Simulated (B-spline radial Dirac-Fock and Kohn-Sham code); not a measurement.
# Radiative decay of the L1 hole in Ac³⁺

System: Ac³⁺, configuration [Xe] 4f14 5d10 6s2 6p6.

Method: a relativistic independent-particle model: LDA orbitals of the hole state, radiative multipoles to third order, Auger rates from the Coulomb interaction with a continuum orbital, Dirac-Fock energies. Computed with a radial B-spline solver.

```
 line  multipole  energy (eV)  width (meV)  share (%)
L1-L2         E1        770.2        0.274     0.0132
L1-L3         E1       3982.0         95.6       4.61
  Lβ4         E1      15189.6          713       34.4
  Lβ3         E1      15929.7          673       32.4
L1-M4         E2      16480.7         30.8       1.49
L1-M5         E2      16631.2         46.0       2.22
  Lγ2         E1      18731.2          190       9.14
  Lγ3         E1      18922.4          202       9.71
L1-N4         E2      19171.6         4.97      0.239
L1-N5         E2      19207.0         7.96      0.383
L1-O2         E1      19634.3         44.4       2.14
  Lγ4         E1      19676.8         47.7       2.30
L1-O4         E2      19768.3        0.849     0.0409
L1-O5         E2      19774.6         1.37     0.0662
L1-P2         E1      19831.8         8.20      0.395
L1-P3         E1      19839.2         8.69      0.419
```

The listed lines hold 100.0 % of the radiative rate. The radiative width is 2.07 eV in the length form and 2.09 eV in the velocity form; the two differ because the transition energies are not eigenvalue differences of the potential that gave the orbitals.
